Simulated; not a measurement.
Values are calculated unless marked as measured or tabulated.
Species: Hs. Configuration: [Rn] 5f14 6d7 7s1 (not the ground configuration).

Code: a radial shooting solver on a logarithmic mesh with Libxc functionals. Model: non-relativistic Kohn-Sham, r2SCAN, spin-polarised, spherical densities, point nucleus; open shells are filled with parallel spins first (spin-orbit coupling, left out, can overturn this in heavy ions); meta-GGA in the generalised Kohn-Sham scheme; relativity is left out, which matters for an element this heavy.

Energy parts (eV):
total: -1022056.37
kinetic: 1021882.47
electron-nucleus: -2424218.71
Hartree: 395716.47
exchange-correlation: -15436.59

Orbitals (lengths in bohr, moments of r in powers of bohr; <r^-3> diverges for s and p1/2):
orbital  occ.  eigenvalue (eV)  <r^-3>       <r^4>      <r>
1s down     1        -140266.3       -   1.718e-07  0.01399
1s up       1        -140266.3       -   1.718e-07  0.01399
2s up       1        -25170.66       -  0.00002619  0.05819
2s down     1        -25170.51       -  0.00002619  0.05819
2p up       3        -24474.73   46400  0.00001609  0.04899
2p down     3        -24474.62   46400  0.00001609  0.04899
3s up       1        -6702.842       -   0.0008011   0.1431
3s down     1        -6702.811       -   0.0008011   0.1431
3p up       3        -6350.980   10880   0.0006842   0.1352
3p down     3        -6350.949   10880   0.0006842   0.1352
3d up       5        -5693.921    2012   0.0004227   0.1164
3d down     5        -5693.843    2012   0.0004227   0.1164
4s up       1        -1849.868       -     0.01371   0.2965
4s down     1        -1849.829       -     0.01371   0.2965
4p up       3        -1677.638    3049     0.01365   0.2938
4p down     3        -1677.583    3049     0.01365   0.2938
4d up       5        -1354.632   528.3     0.01310   0.2855
4d down     5        -1354.542   528.2     0.01310   0.2855
4f up       7        -901.6649   147.5     0.01089   0.2646
4f down     7        -901.5717   147.5     0.01089   0.2646
5s up       1        -433.6829       -      0.2044   0.5870
5s down     1        -433.4993       -      0.2044   0.5871
5p up       3        -359.5013   820.4      0.2330   0.6029
5p down     3        -359.3239   819.8      0.2329   0.6030
5d up       5        -225.6202   125.9      0.3202   0.6424
5d down     5        -225.4334   125.8      0.3195   0.6423
6s up       1         -63.0640       -       4.844    1.283
6s down     1         -61.5599       -       4.689    1.274
5f up       7         -58.2437   24.97      0.8027   0.7638
5f down     7         -57.9132   25.06      0.7848   0.7614
6p up       3         -40.4151   136.7       7.538    1.414
6p down     3         -38.6499   140.4       7.211    1.401
6d up       5          -7.0993   11.15       43.48    2.012
6d down     2          -4.8319   11.44       47.16    2.018
7s up       1          -4.2891       -       392.2    3.714
7s down     0          -2.3010       -       685.5    4.127

The highest occupied level is 7s up at -4.289 eV. The electron density at the nucleus is 9.14e+05 e/bohr^3. Summed over all electrons, <r^2> = 86.91 bohr^2, which gives a Langevin (diamagnetic) susceptibility term of -68.8 x 10^-6 cm^3/mol. The spin density at the nucleus is 12.77 e/bohr^3 (1s 0.06, 2s -0.16, 3s -0.20, 4s 0.15, 5s 0.72, 6s -3.50, 7s 15.70).

Time and hardware: the run behind this took 0.5 s of wall time on one thread (processor not recorded).
